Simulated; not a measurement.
Q: Charge is removed step by step from the 6d3/2 level of neutral protactinium, starting from [Rn] 5f2 6d(3/2: 1, 5/2: 0) 7s2. Code: a radial shooting solver on a logarithmic mesh with Libxc functionals. Model: Dirac Kohn-Sham, PBE, spin-unpolarised, spherical densities, finite nucleus; open shells fill j = l - 1/2 first; Fermi nuclear charge, rms radius 5.6995 fm. At the starting occupation the eigenvalue is -2.553 eV. Estimate the energy to remove one whole electron from this level, the eigenvalue at the end, and how far E(n) bends from a straight line.

A: Delta-SCF 5.635 eV; final eigenvalue -8.948 eV; the deviation from the straight line is -0.801 eV at 0.5 electron removed, the largest on the grid computed. Slater's transition state (half an electron removed) gives 5.578 eV. Integrating minus the eigenvalue over the occupation (Janak's theorem) gives 5.635 eV. The mean slope of the eigenvalue, de/dn, is 6.39 eV per electron. Ionisation energy of Pa in the NIST Atomic Spectra Database: 5.9 eV (semi-empirical).

Beside tabulated values, note that spin-unpolarised runs miss the spin-polarisation part of the exchange energy of open shells.

Cost: 11 timed runs behind this took 0.22 to 0.24 s of wall time each (median 0.22 s), on one thread (processor not recorded).
